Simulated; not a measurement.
These are the eigenvalues of the occupied orbitals of an atom or ion with whole-number occupations (hartree). Method: Dirac Kohn-Sham, relativistic LDA (MacDonald-Vosko exchange, VWN5 correlation), spin-unpolarised, spherical densities, finite nucleus; Fermi nuclear charge, rms radius of each element as measured or else 0.836 A^(1/3) + 0.57 fm; computed with a radial shooting solver on a logarithmic mesh with Libxc functionals.

| orbital | eigenvalue |
|---|---|
| 1s1/2 | -3598.372 |
| 2s1/2 | -740.2317 |
| 2p1/2 | -717.1332 |
| 2p3/2 | -622.6483 |
| 3s1/2 | -256.7124 |
| 3p1/2 | -246.4425 |
| 3p3/2 | -224.2263 |
| 3d3/2 | -207.8478 |
| 3d5/2 | -203.0716 |
| 4s1/2 | -125.1812 |
| 4p1/2 | -120.6797 |

Which element is it, and in what charge state? The configuration may be excited. Open shells, if any, fill j = l - 1/2 first.

Answer. Z = 85, astatine, charge +53: At53+ in [Ar] 3d10 4s2 4p2. The list shows which subshells hold electrons but not how many an open one holds; the 1s level, -3598.4 hartree, gives Z - s = 84.8 by -(Z - s)^2/2, which with screening and relativity narrows Z to a few neighbours, and the depths of the outer levels then fix element, charge and occupations together.

The calculation behind this needed 0.06 s (wall time) on one thread (processor not recorded).
